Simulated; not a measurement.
Ideal-gas functions of BFH4OSSi, SMILES `FB(S)O[SiH3]` at 600 K and 1 bar, from a frequency run at PBE0-D4/def2-TZVP.

Molar mass 109.99 g/mol, point group Cs (symmetry number 1), electronic degeneracy 1, moments of inertia 107.986, 261.157, 363.181 u Å². Harmonic wavenumbers (cm⁻¹, unscaled): 37, 90, 103, 310, 347, 379, 552, 581, 727, 730, 817, 914, 950, 956, 972, 1252, 1446, 2236, 2254, 2257, 2726.

Use S(trans) = R[1.5 ln M + 2.5 ln T − 1.1517]; rotational temperatures θ = 24.2544 K / I; S(rot) = R[ln(√π/σ · √(T³/θAθBθC)) + 1.5]; for each mode x = 1.438777 ν̃/T, S = R[x/(eˣ − 1) − ln(1 − e⁻ˣ)] and H = RT x/(eˣ − 1); 1 cm⁻¹ = 0.0119627 kJ/mol; R = 8.31446 J/(mol·K).

Q: By hand: the entropy, in J/(mol·K).

A: Translation 182.0. Rotation: θ = 0.2246, 0.0929, 0.0668 K, giving 124.3. Vibration, mode by mode: 28.46, 21.08, 19.96, 10.97, 10.08, 9.39, 6.56, 6.20, 4.67, 4.65, 3.94, 3.28, 3.06, 3.03, 2.94, 1.73, 1.19, 0.25, 0.24, 0.24, 0.09, in all 142.0. Electronic 0.0. Sum 448.3 J/(mol·K).

Q: By hand: H − E and G − E in kJ/mol, counted from the electronic energy.

A: Zero-point energy ½ × 20636 × 0.0119627 = 123.4; thermal vibration 40.2; translation, rotation and pV give 4 RT = 20.0. H − E = 183.6 kJ/mol, and G − E = 183.6 − 600 × 448.3/1000 = -85.4 kJ/mol.

Vibration gives 32 % of the entropy, 69.5 J/(mol·K) of it from the modes under 150 cm⁻¹: soft modes count most, and the harmonic formula is weakest for them. The sum counts one conformer and one mirror image; others add a mixing term.

Wall-clock times of runs on this molecule (9 atoms): PBE0-D4/def2-TZVP relaxation, 2.2 min; PBE0-D4/def2-TZVP vibrational analysis, 3 min. They ran on 4 threads of Arm Neoverse N1. The hosts were shared, so the times are rough. The program was a development build.
